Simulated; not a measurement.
Values are calculated unless marked as measured or tabulated.
The gold ion Au+, configuration [Xe] 4f14 5d9.75 5f0.25 (fractional occupations, a model configuration). Code: a radial shooting solver on a logarithmic mesh with Libxc functionals. Model: scalar-relativistic Kohn-Sham, PBE, spin-unpolarised, spherical densities, point nucleus.

Unscreened Slater integrals over Kohn-Sham orbitals (hartree).

| integral | value |
|---|---|
| F0(5f,5f) | 0.075612 |
| F2(5f,5f) | 0.043160 |
| F4(5f,5f) | 0.029169 |
| F6(5f,5f) | 0.021722 |
| F0(5f,5d) | 0.093513 |
| F2(5f,5d) | 0.0036364 |
| F4(5f,5d) | 0.00054170 |
| G1(5f,5d) | 0.00036034 |
| G3(5f,5d) | 0.00020189 |
| G5(5f,5d) | 0.00013710 |
| F0(5f,5p) | 0.093530 |
| F2(5f,5p) | 0.0016928 |
| G2(5f,5p) | 3.5641e-05 |
| G4(5f,5p) | 2.3329e-05 |
| F0(5f,4f) | 0.093537 |
| F2(5f,4f) | 0.00039920 |
| F4(5f,4f) | 1.3775e-05 |
| F6(5f,4f) | 4.3956e-06 |
| G0(5f,4f) | 5.4454e-06 |
| G2(5f,4f) | 5.4455e-06 |
| G4(5f,4f) | 3.9292e-06 |
| G6(5f,4f) | 2.9656e-06 |
| F0(5d,5d) | 0.58488 |
| F2(5d,5d) | 0.29867 |
| F4(5d,5d) | 0.19617 |
| F0(5d,5p) | 0.67824 |
| F2(5d,5p) | 0.32860 |
| G1(5d,5p) | 0.39167 |
| G3(5d,5p) | 0.24150 |
| F0(5d,4f) | 0.76730 |
| F2(5d,4f) | 0.17163 |
| F4(5d,4f) | 0.078712 |
| G1(5d,4f) | 0.054112 |
| G3(5d,4f) | 0.051299 |
| G5(5d,4f) | 0.041136 |
| F0(5p,5p) | 0.83898 |
| F2(5p,5p) | 0.45157 |
| F0(5p,4f) | 1.0359 |
| F2(5p,4f) | 0.31987 |
| G2(5p,4f) | 0.12034 |
| G4(5p,4f) | 0.10209 |
| F0(4f,4f) | 1.8346 |
| F2(4f,4f) | 0.91155 |
| F4(4f,4f) | 0.58056 |
| F6(4f,4f) | 0.42024 |

Derived for the open shells (J is the average intra-shell exchange parameter used in DFT+U). 5d: Racah B = F2/49 - 5 F4/441 = 0.003871 hartree, C = 35 F4/441 = 0.01557 hartree, C/B = 4.02, F4/F2 = 0.657, J = (F2 + F4)/14 = 0.03535 hartree. 5f: F4/F2 = 0.676, F6/F2 = 0.503, J = (286 F2 + 195 F4 + 250 F6)/6435 = 0.003646 hartree.

Cost: the calculation behind this took 0.19 s (wall time) on one thread (processor not recorded).
